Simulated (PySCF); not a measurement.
P (SMILES [P-]), charge -1, triplet; PySCF with HF/def2-TZVP, IEF-PCM(water).

Starting point, a job that works:

Here is a job for PySCF.
```python
from pyscf import gto, scf, solvent

mol = gto.Mole()
mol.atom = '''
    P     0.000000    0.000000    0.000000
'''
mol.basis = 'def2-tzvp'
mol.charge = -1
mol.spin = 2
mol.verbose = 3
mol.build()

mf = scf.UHF(mol)
mf = mf.PCM()
mf.with_solvent.method = 'IEF-PCM'
mf.with_solvent.eps = 78.3553
mf.kernel()
```

It converges to -340.79597 Eh.

Edit:
```diff
 mf.with_solvent.method = 'IEF-PCM'
-mf.with_solvent.eps = 78.3553
+mf.with_solvent.eps = 1.78
 mf.kernel()
```

**Question.** What does the program do after this edit?

**Answer.** The optical dielectric constant of water was typed for the static one. The run ends without an error, but with the wrong result: -340.73444 Eh against -340.79597 Eh for the correct input (38.61 kcal/mol).

Edit:
```diff
 mf = mf.PCM()
-mf.with_solvent.method = 'IEF-PCM'
+mf.with_solvent.method = 'IEFPCM-SMD'
 mf.with_solvent.eps = 78.3553
```

**Question.** What does the program do after this edit?

**Answer.** The model's name is misspelt. The run stops with an error: `RuntimeError: Unknown implicit solvent model: IEFPCM-SMD`.
